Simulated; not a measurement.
W I, configuration [Xe] 4f14 5d3 6s2 5f1 (not the ground configuration).

All-electron calculation, scalar-relativistic Kohn-Sham, SCAN, spin-unpolarised, spherical densities, finite nucleus; meta-GGA in the generalised Kohn-Sham scheme; Fermi nuclear charge, rms radius 5.3658 fm. Program: a radial shooting solver on a logarithmic mesh with Libxc functionals.

Energy parts (Ry):
part                       energy
total                 -32284.2345
kinetic                35562.6064
electron-nucleus      -79768.2678
Hartree                12568.7987
exchange-correlation    -647.3719

Orbitals (lengths in bohr, moments of r in powers of bohr; <r^-3> diverges for s and p1/2; r(max) is where P^2 peaks):
orbital  occ.  eigenvalue (Ry)     <r^-3>   r(max)
1s          2        -5113.230          -  0.01146
2s          2        -885.0114          -  0.06562
2p          6        -773.8487      19760  0.05389
3s          2        -205.1737          -   0.1850
3p          6        -172.0449       4412   0.1832
3d         10        -133.8747      565.1   0.1496
4s          2        -43.23942          -   0.4209
4p          6        -32.32225       1021   0.4411
4d         10        -18.43733      112.4   0.4523
4f         14         -3.11912      19.08   0.4292
5s          2         -6.50525          -   0.9576
5p          6         -3.82426      147.0    1.089
5d          3         -0.87597      7.570    1.477
5f          1         -0.02845  0.0004021    17.19
6s          2         -0.87317          -    2.472

The highest occupied level is 5f at -0.387 eV. The density falls to 0.001 e/bohr^3 at r = 4.40 bohr. The electron density at the nucleus is 1.515e+06 e/bohr^3 (large components only). Summed over all electrons, <r^2> = 425.8 bohr^2, which gives a Langevin (diamagnetic) susceptibility term of -337 x 10^-6 cm^3/mol.

The run behind this took 0.21 s (wall time) on one thread (processor not recorded).
